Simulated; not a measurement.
Cost and result up the ladder for SiH2Me(NHEt) (C₃H₁₁NSi) (16 atoms). Total charge 0; singlet. Geometry: r2SCAN-D4/def2-SVP.

```xyz
16

C     1.276   -1.664    1.851
C    -0.023    1.091   -1.223
C    -1.459    1.611   -1.175
N     0.433    0.453    0.002
Si    0.191   -1.224    0.388
H    -1.224   -1.617    0.727
H     0.561   -2.002   -0.837
H     1.171   -2.730    2.110
H     0.993   -1.081    2.743
H     2.337   -1.462    1.634
H     0.499    1.103    0.783
H     0.661    1.922   -1.482
H     0.077    0.359   -2.044
H    -2.170    0.792   -0.979
H    -1.743    2.092   -2.126
H    -1.580    2.358   -0.372
```

The program on 4 threads of Intel Xeon on a shared host. Times are rough, and most runs start from the orbitals of an earlier one. PBE0-D4/def2-TZVP serves as the yardstick here, not as an exact answer. Differences are given only for rows in sets of like size (and for xTB, whose basis is part of the method), since another set adds its own error. Binding counts from free atoms at the same level (C triplet, N quartet, Si triplet, H doublet; other spins of the atoms weren't run), without zero-point energy or a counterpoise term.

Correlated methods freeze 9 core orbitals. The rows differ in basis, and correlated rows in double-zeta sets carry the largest basis error.

Correlated methods converge slowly with the basis, most of all in double-zeta sets.

| level | functions | wall time | binding energy per atom (eV) | difference from PBE0-D4/def2-TZVP (eV) |
| --- | --- | --- | --- | --- |
| PBE-D4/def2-SVP | 129 | 0.95 s | 3.86 | – |
| LDA (SPW92)/def2-TZVP | 227 | 1.1 s | 4.28 | 0.47 |
| PBE0-D4/def2-SVP | 129 | 1.2 s | 3.82 | – |
| PBE-D4/def2-TZVP (with forces) | 227 | 2.1 s | 3.84 | 0.04 |
| PBE0-D4/def2-TZVP | 227 | 2.3 s | 3.80 | 0.00 |
| BHLYP-D4/def2-TZVP | 227 | 2.4 s | 3.73 | -0.07 |
| MP2/def2-TZVP | 227 | 2.5 s | 3.67 | -0.13 |
| r2SCAN-D4/def2-TZVP | 227 | 2.7 s | 3.79 | -0.01 |
| CCSD(T)/def2-SVP | 129 | 7 s | 3.62 | – |
